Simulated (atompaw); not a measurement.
## Pseudopotential generation for aluminium: PAW (atompaw), PBE, non-relativistic.

```
Element                 : aluminium (Al)
Generator               : atompaw 4.2.0.5
Type                    : PAW
Functional              : PBE
Relativity              : non-relativistic
Frozen core             : [Ne]
Valence charge          : 3
Reference configuration : 3s2 3p1
Partial waves           : 3s (bound): rc 2.40 bohr; 3s channel at 0.15 Ry: rc 2.40 bohr; 3p (bound): rc 2.60 bohr; 3p channel at 2.5 Ry: rc 2.85 bohr; 3d channel at -0.15 Ry: rc 2.85 bohr; 3d channel at 1.25 Ry: rc 2.85 bohr
Local potential         : vpsmatchnc scheme with l = 3 at 1 Ry, radius 2.50 bohr
Core correction         : smooth core density matched at 2.75 bohr
Augmentation charge     : sinc compensation charge, radius 2.40 bohr; PAW radius 2.85 bohr; waves and projectors: custom rrkj gramschmidtortho
```

All-electron outer shells of the reference configuration (PBE, non-relativistic, ld1.x):

| shell | level (eV) | outermost node (bohr) | outermost maximum (bohr) |
| --- | --- | --- | --- |
| 2p | -69.68 | – | 0.43 |
| 3s | -7.73 | 0.80 | 2.09 |
| 3p | -2.72 | 0.82 | 2.64 |

Task: Estimate the cutoffs (Ry, on a coarse ladder) from which the occupation-weighted sum of valence levels, in a spherical-Bessel basis at the reference potential, stays within 10 and 1 mRy of its value at 400 Ry.

Result: 6 Ry and 8 Ry.

Task: What does a ghost test show?

Result: No extra level below or beside the all-electron valence levels (s, p, d, f tested).

Task: Is the overlap operator S = 1 + Σ q|β⟩⟨β| positive definite (Bessel basis up to 400 Ry)?

Result: Yes: its lowest eigenvalue is 0.38 (p channel).

Timing: the atompaw run behind this needed 0.41 s on one thread (processor not recorded).
